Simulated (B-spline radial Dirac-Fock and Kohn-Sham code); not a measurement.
These are calculated numbers from a radial B-spline solver; the model is relativistic Hartree-Fock (Dirac-Fock) wave functions, averaged over the configuration.

Q: This computed X-ray form factor belongs to an atom or ion in its tabulated ground configuration. Which?

```
sin θ/λ (Å⁻¹)      f₀
         0.12  25.638
         0.19  25.107
         0.23  24.707
         0.34  23.294
         0.94  12.972
         1.41   8.049
         3.16   3.583
         4.74   1.835
          5.8   1.383
```

A: Nb¹⁵⁺, with 26 electrons in [Ar] 3d8. f₀ tends to the number of electrons as s goes to zero, which the first rows give only roughly, and the rate of fall reflects the nuclear charge, 41.

Q: This computed X-ray form factor belongs to an atom or ion in its tabulated ground configuration. Which?

```tsv
sin θ/λ (Å⁻¹)	f₀
0.05	21.987
0.1	21.948
0.15	21.883
0.25	21.676
1	17.565
1.4	14.500
2	10.433
4	5.125
5	4.108
```

A: Tb⁴³⁺, with 22 electrons in [Ar] 3d4. f₀ tends to the number of electrons as s goes to zero, which the first rows give only roughly, and the rate of fall reflects the nuclear charge, 65.

Q: This computed X-ray form factor belongs to an atom or ion in its tabulated ground configuration. Which?

```csv
sin θ/λ (Å⁻¹),f₀
0.08,54.858
0.1,54.779
0.24,53.744
0.45,50.766
0.69,45.784
1.96,20.071
2.41,16.294
5.58,6.302
6.88,4.996
```

A: Es⁴⁴⁺, with 55 electrons in [Kr] 4d10 4f9. f₀ tends to the number of electrons as s goes to zero, which the first rows give only roughly, and the rate of fall reflects the nuclear charge, 99.
